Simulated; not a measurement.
Reactions of C2H6MgO, SMILES `C[O][Mg][CH3]`.

Program: an electronic-structure code. Geometries: PBE0-D4/def2-TZVP. ΔE: electronic, gas phase. CCSD(T)/CBS adds triple-zeta CCSD(T) − MP2 to the extrapolated MP2 energy (def2 sets, frozen cores). This one scheme is used for every species, atoms too. Functionals use def2-TZVPP. No spin–orbit coupling; open shells (•) take unrestricted orbitals. Spin–orbit coupling would lower the free atoms: a little for C, O. def2 core potentials past Kr. Bonds to Mg, Sn are less sure, by a few kJ/mol each and by 10 to 20 or more in all where they break to atoms, as the def2 sets lack core-valence functions. One conformer a species, not always the lowest.

```tsv
reaction	PBE-D4 (kJ/mol)	MP2/CBS(def2) (kJ/mol)	HF/CBS(def2) (kJ/mol)	CCSD(T)/CBS(def2) (kJ/mol)
`C[O][Mg][CH3]` + `CO[SiH3]` → `[CH3][MgH]` + `CO[SiH2]OC`	9	21	5	16
`C[O][Mg][CH3]` + `N#CCCO` → `COCCC#N` + `[CH3][Mg][OH]`	-12	-16	-5	-13
`C[O][Mg][CH3]` + H–F → `[CH3][Mg][F]` + CH₃OH	-66	-56	-70	-58
`C[O][Mg][CH3]` + `O[SiH3]` → `C[O][Mg][O][SiH3]` + CH₄	-155	-177	-190	-172
`C[O][Mg][CH3]` → `[CH3]`• + `C[O][Mg]`•	271	297	150	293
`C[O][Mg][CH3]` → 2 C• + 6 H• + Mg (atom) + O•	3544	3567	2572	3515
`C[O][Mg][CH3]` → `[CH2]` (triplet) + `[CH3][Mg][OH]`	388	383	244	377
`C[O][Mg][CH3]` + NH₃ → `[CH3][Mg][NH2]` + CH₃OH	64	70	71	68
`C[O][Mg][CH3]` → `C[CH2][Mg][OH]`	-30	-40	-20	-34
`C[O][Mg][CH3]` + `N[SiH](O)[SnH3]` → `C[O][Mg][NH2]` + `C[SiH](O)[SnH3]`	-3	-6	-6	-4
```

Largest T1 diagnostic: 0.013, for `N[SiH](O)[SnH3]`.

Wall-clock times of runs on species here (2 to 13 atoms): PBE-D4/def2-TZVPP single point (22 runs), 0.2 to 3 s each; PBE0-D4/def2-TZVP vibrational analysis (19 runs), 1.2 s to 3.4 min each. They ran on 2 to 4 threads of various AMD EPYC, Arm Neoverse and Intel Xeon processors (where recorded). Some hosts were shared, and the program was a development build.
